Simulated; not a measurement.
Ligand exchange: SiH2(CH3)Br + CHBr2F → SiH3(CH3) + CBr3F

Species: SiH2(CH3)Br, singlet; CHBr2F (dibromofluoromethane) `FC(Br)Br`, singlet; SiH3(CH3) (methylsilane), singlet; CBr3F (tribromofluoromethane) `FC(Br)(Br)Br`, singlet. The partners trade Br for H: Si–Br and C–H bonds give way to Si–H and C–Br.

Shapes, held fixed at every level: PBE0-D4/def2-TZVP. Programs: an electronic-structure code. The zero-point and thermal change to 298 K, harmonic and unscaled (PBE0-D4/def2-TZVP), is -11.4 kJ/mol.

Q: Estimate ΔH(298 K) of this reaction.

A: The highest level, CCSD(T)/def2-TZVPP, gives ΔH(298 K) = +170.0 kJ/mol; the levels span +164.4 to +176.2. The column of differences is taken from that level and isn't an error. No measured value is set beside it here. Relativity is left out for Br. Outer-core shells of Br are correlated, in sets that cover them unevenly. Core time is wall time times threads, on shared x86 and Arm servers, and rough.

| level | kind | ΔH(298 K) (kJ/mol) | less CCSD(T)/def2-TZVPP | core time (sum over the molecules) |
| --- | --- | --- | --- | --- |
| B3LYP-D4/def2-TZVPP | global hybrid | +168.4 | -1.6 | 40 s |
| wB97M-V/def2-TZVPP | range-separated hybrid | +172.6 | +2.6 | 1.7 min |
| wB97X-V/def2-TZVPP | range-separated hybrid | +172.1 | +2.1 | 67 s |
| B2PLYP/def2-TZVPP | double hybrid | +172.7 | +2.7 | 46 s |
| MP2/def2-TZVPP | perturbation theory | +168.9 | -1.1 | – |
| CCSD(T)/def2-SVP | coupled cluster or CI | +164.4 | -5.6 | 78 s |
| CCSD/def2-TZVPP | coupled cluster or CI | +176.2 | +6.2 | – |
| CCSD(T)/def2-TZVPP | coupled cluster or CI | +170.0 | 0.0 | 18 min |

Run times: 28 timed runs behind this (inputs of 5 to 8 atoms) needed 0.35 s to 3.2 min of wall time each (median 4.7 s), on 2 to 4 threads of Arm Neoverse V1 or Arm Neoverse V2 (where recorded). Among them: B3LYP-D4/def2-TZVPP single point (4 runs), 0.9 to 5.5 s each; PBE0-D4/def2-TZVP vibrational analysis (4 runs), 18 s to 2 min each. Each time covers all that its run computed. Some hosts were shared with other jobs. The program was a development build.
